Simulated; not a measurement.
Species: the nickel ion Ni3+. Configuration: [Ne] 3s2 3p5 3d7 4d1 (not the ground configuration). All-electron calculation, Dirac Kohn-Sham, B86b exchange with PBE correlation, spin-unpolarised, spherical densities, point nucleus; open shells fill j = l - 1/2 first. Program: a radial shooting solver on a logarithmic mesh with Libxc functionals.

Unscreened Slater integrals over Kohn-Sham orbitals (eV). Large and small components are both included. Empty in this configuration: 4d5/2.

| integral | value |
|---|---|
| F0(4d3/2,4d3/2) | 7.8334 |
| F2(4d3/2,4d3/2) | 4.1253 |
| F0(4d3/2,3d5/2) | 10.411 |
| F2(4d3/2,3d5/2) | 1.8980 |
| G2(4d3/2,3d5/2) | 0.77863 |
| G4(4d3/2,3d5/2) | 0.56794 |
| F0(4d3/2,3d3/2) | 10.415 |
| F2(4d3/2,3d3/2) | 1.8927 |
| G0(4d3/2,3d3/2) | 0.75915 |
| G2(4d3/2,3d3/2) | 0.77970 |
| F0(4d3/2,3p3/2) | 10.487 |
| F2(4d3/2,3p3/2) | 1.6924 |
| G1(4d3/2,3p3/2) | 0.68669 |
| G3(4d3/2,3p3/2) | 0.53954 |
| F0(4d3/2,4d5/2) | 7.8268 |
| F2(4d3/2,4d5/2) | 4.1218 |
| G2(4d3/2,4d5/2) | 4.1215 |
| G4(4d3/2,4d5/2) | 2.7647 |
| F0(3d5/2,3d5/2) | 29.623 |
| F2(3d5/2,3d5/2) | 14.004 |
| F4(3d5/2,3d5/2) | 8.7729 |
| F0(3d5/2,3d3/2) | 29.683 |
| F2(3d5/2,3d3/2) | 14.030 |
| G2(3d5/2,3d3/2) | 14.015 |
| G4(3d5/2,3d3/2) | 8.7799 |
| F0(3d5/2,3p3/2) | 30.807 |
| F2(3d5/2,3p3/2) | 14.765 |
| G1(3d5/2,3p3/2) | 18.140 |
| G3(3d5/2,3p3/2) | 11.121 |
| F0(3d5/2,4d5/2) | 10.397 |
| F2(3d5/2,4d5/2) | 1.8948 |
| F4(3d5/2,4d5/2) | 0.83674 |
| G0(3d5/2,4d5/2) | 0.76007 |
| G2(3d5/2,4d5/2) | 0.78135 |
| G4(3d5/2,4d5/2) | 0.56943 |
| F0(3d3/2,3d3/2) | 29.744 |
| F2(3d3/2,3d3/2) | 14.056 |
| F0(3d3/2,3p3/2) | 30.871 |
| F2(3d3/2,3p3/2) | 14.790 |
| G1(3d3/2,3p3/2) | 18.157 |
| G3(3d3/2,3p3/2) | 11.132 |
| F0(3d3/2,4d5/2) | 10.401 |
| F2(3d3/2,4d5/2) | 1.8896 |
| G2(3d3/2,4d5/2) | 0.78056 |
| G4(3d3/2,4d5/2) | 0.56839 |
| F0(3p3/2,3p3/2) | 32.330 |
| F2(3p3/2,3p3/2) | 16.223 |
| F0(3p3/2,4d5/2) | 10.474 |
| F2(3p3/2,4d5/2) | 1.6911 |
| G1(3p3/2,4d5/2) | 0.69451 |
| G3(3p3/2,4d5/2) | 0.54396 |
| F0(4d5/2,4d5/2) | 7.8201 |
| F2(4d5/2,4d5/2) | 4.1183 |
| F4(4d5/2,4d5/2) | 2.7628 |

Run time: the calculation behind this took 0.15 s (wall time) on one thread (processor not recorded).
